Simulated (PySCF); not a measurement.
## Ionisation energy of Fr(73+) by level of theory

Fr(73+) [Ne] 3s2 3p2 (3P) → Fr(74+) [Ne] 3s2 3p1 (2P), as a difference of total energies. Computed with PySCF 2.14 in an even-tempered Gaussian basis (17 s from 24 bohr⁻², ratio 2.5; 12 p from 31 bohr⁻², ratio 2.5; 4 d from 120 bohr⁻², ratio 2.7; 4 f from 180 bohr⁻², ratio 2.7), with the spin-free X2C one-electron Hamiltonian (Gaussian nucleus). Correlated levels: outer shells: 1s2 frozen; virtual orbitals above 40 to 60 times the deepest correlated orbital energy dropped. The calculations carry no spin-orbit coupling.

| method | ionisation energy (eV) |
| --- | --- |
| UHF | 9364.5 |
| LDA | 9364.8 |
| PBE | 9366.7 |
| PBE0 | 9366.5 |
| r2SCAN | 9367.5 |
| BLYP | 9367.8 |
| revPBE | 9366.6 |
| MP2 (outer shells) | 9365.2 |
| SCS-MP2 (outer shells) | 9365.0 |

Spin-orbit coupling is strong in these open shells (close to jj coupling). The scalar numbers leave it out and a first-order estimate fails, so it can dominate the gap to the real levels.

Breit and QED terms and the two-electron picture change are absent.

For comparison: 9890 ± 90 eV (theoretical estimate listed by NIST; NIST Atomic Spectra Database, ionization energies).
